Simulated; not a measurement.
Reactions of `[F][Mg-]1[O]C=CC=[O+]1`.

Program: an electronic-structure code. Geometries: PBE0-D4/def2-TZVP. ΔE: electronic, gas phase. CBS: MP2 limit from def2 TZ/QZ plus the TZ coupled-cluster correction, frozen cores. This one scheme is used for every species, atoms too. For atomizations the MP2-based limit and the directly extrapolated one differ by several kJ/mol either way, and by 10 to 25 for some Ge, Se and Sn compounds, so smaller differences from it don't rank the levels. Double bonds are as drawn, so ΔE can hold a change between cis and trans. Functionals use def2-TZVPP. No spin–orbit coupling; open shells (•) take unrestricted orbitals. Spin–orbit coupling would lower the free atoms: a little for C, F, O. Bonds to Br, Mg, Ti are less sure, by a few kJ/mol each and by 10 to 20 or more in all where they break to atoms, as the def2 sets lack core-valence functions. Scalar relativity is left out up to krypton. One conformer a species, not always the lowest.

```tsv
reaction	PBE-D4 (kJ/mol)
`[F][Mg-]1[O]C=CC=[O+]1` + H₂S → `[F][Mg][SH]` + `O=C/C=C\O`	116
`[F][Mg-]1[O]C=CC=[O+]1` + CH₃SH → `C[S][Mg][F]` + `O=C/C=C\O`	134
`[F][Mg-]1[O]C=CC=[O+]1` + `[CH3][Ti]([OH])([F])[Cl]` → `[CH3][Ti-]1([F])([Cl])[O]C=CC=[O+]1` + `[OH][Mg][F]`	108
`[F][Mg-]1[O]C=CC=[O+]1` + HCl → `[F][Mg][Cl]` + `O=C/C=C\O`	56
`[F][Mg-]1[O]C=CC=[O+]1` + HBr → `[F][Mg][Br]` + `O=C/C=C\O`	48
`[F][Mg-]1[O]C=CC=[O+]1` + H₂ → `[F][MgH]` + `O=C/C=C\O`	223
`[F][Mg-]1[O]C=CC=[O+]1` + NH₃ → `N/C=C/C=O` + `[OH][Mg][F]`	146
`[F][Mg-]1[O]C=CC=[O+]1` + H₂O → `[OH][Mg][F]` + `O=C/C=C\O`	137
`[F][Mg-]1[O]C=CC=[O+]1` → 3 C• + F• + 3 H• + Mg (atom) + 2 O•	4628
```

Give the CCSD(T)/CBS values in the same order. (Best estimate.)

The program gave: 138, 157, 102, 73, 63, 249, 154, 153, 4466 kJ/mol.

Largest T1 diagnostic: 0.023, for `[CH3][Ti-]1([F])([Cl])[O]C=CC=[O+]1`.

Wall times of runs on species here (2 to 15 atoms): PBE0-D4/def2-TZVPP single point (18 runs), 0.05 to 7 s each on 2 to 4 threads, plus one NVIDIA H100 GPU for one of the runs; PBE0-D4/def2-TZVP vibrational analysis (18 runs), 0.15 s to 4.3 min each on 2 to 4 threads, plus one NVIDIA H100 GPU for one of the runs. They ran on various AMD EPYC, Arm Neoverse and Intel Xeon processors (where recorded). Some hosts and some GPUs were shared, so the times are rough. The program was a development build.
